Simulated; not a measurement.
The numbers below are computed, except where a source is named.
Species: Pu IV. Configuration: [Rn] 5f4 7d1 (not the ground configuration). Code: a radial shooting solver on a logarithmic mesh with Libxc functionals. Model: scalar-relativistic Kohn-Sham, BLYP, spin-polarised, spherical densities, finite nucleus; open shells are filled with parallel spins first (spin-orbit coupling, left out, can overturn this in heavy ions); Fermi nuclear charge, rms radius 5.8948 fm.

Unscreened Slater integrals over Kohn-Sham orbitals (cm^-1). They are taken over the spin-up orbitals.

integral    value
F0(7d,7d)   38992
F2(7d,7d)   21799
F4(7d,7d)   15282
F0(7d,5f)   51166
F2(7d,5f)  8483.7
F4(7d,5f)  3805.4
G1(7d,5f)  2716.2
G3(7d,5f)  2549.2
G5(7d,5f)  2088.5
F0(7d,6p)   49908
F2(7d,6p)   11364
G1(7d,6p)  6440.0
G3(7d,6p)  4593.4
F0(7d,6s)   50778
G2(7d,6s)  4577.8
F0(5f,5f)  162660
F2(5f,5f)   81615
F4(5f,5f)   53394
F6(5f,5f)   39215
F0(5f,6p)  132940
F2(5f,6p)   60612
G2(5f,6p)   40392
G4(5f,6p)   30037
F0(5f,6s)  150410
G3(5f,6s)   48626
F0(6p,6p)  118930
F2(6p,6p)   65434
F0(6p,6s)  128840
G1(6p,6s)   80933
F0(6s,6s)  143210

Derived for the open shells (J is the average intra-shell exchange parameter used in DFT+U). 5f: F4/F2 = 0.654, F6/F2 = 0.480, J = (286 F2 + 195 F4 + 250 F6)/6435 = 6769 cm^-1. 7d: Racah B = F2/49 - 5 F4/441 = 271.6 cm^-1, C = 35 F4/441 = 1213 cm^-1, C/B = 4.47, F4/F2 = 0.701, J = (F2 + F4)/14 = 2649 cm^-1.

Time and hardware: the run behind this needed 0.49 s (wall time) on one thread (processor not recorded).
